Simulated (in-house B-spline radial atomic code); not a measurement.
Am⁺. Computed with a B-spline radial atomic code. Model: all-electron spherical atom, spin shells full or empty, radial basis limit, no spin-orbit coupling, Breit or QED, empty-state partial waves extrapolated as (l+1/2)^-4, RPA, G0W0 and static COHSEX of the highest shell as one setting changes (uncorrelated shells keep exact exchange).

In a row where one electron alone is correlated, RPA and GW hold only self-correlation.

Without the two-electron picture change, core correlation of heavy ions comes too large.

Given: element Am; charge 1; filled core Rn; hamiltonian one-electron scalar X2C; mean-field start HSE06; highest l of empty states 9; nuclear rms radius 5.9048 fm; highest mean-field shell 7s up.

Shell: 5f 7 0, 7s 1 0 (electrons up and down).

```csv
lowest nl shells left uncorrelated,RPA correlation energy (hartree),G0W0 level (eV),G0W0 minus most complete (meV),COHSEX level (eV)
0,-8.6506,-12.297,0,-13.741
1,-8.3468,-12.297,0,-13.741
2,-8.1181,-12.297,-0.2,-13.741
3,-7.4623,-12.297,0.1,-13.74
4,-7.2572,-12.297,-0.8,-13.743
5,-6.6162,-12.297,-0.5,-13.742
6,-5.5348,-12.295,1.5,-13.739
7,-5.3474,-12.299,-2,-13.747
8,?,?,?,?
9,-3.7904,-12.293,3.7,-13.739
10,-2.3706,-12.273,23.3,-13.708
11,-2.2305,-12.279,17.5,-13.721
12,-1.7843,-12.274,22.2,-13.719
13,-0.92969,-12.227,69.4,-13.648
14,-0.78738,-12.243,54.1,-13.692
15,?,?,?,?
16,-0.015754,-11.536,760.9,-12.514
```

**Question.** What follows for lowest nl shells left uncorrelated = 8?

**Answer.** RPA correlation energy -4.779 hartree; G0W0 level -12.298 eV; G0W0 minus most complete -1.8 meV; COHSEX level -13.748 eV.

**Question.** What follows for lowest nl shells left uncorrelated = 15?

**Answer.** RPA correlation energy -0.30846 hartree; G0W0 level -11.96 eV; G0W0 minus most complete 336.8 meV; COHSEX level -13.401 eV.

Cost: 17 timed runs behind this took 6.6 to 48 s of wall time each (median 26 s), on one thread of Arm Neoverse N1. The hosts were shared with other jobs.
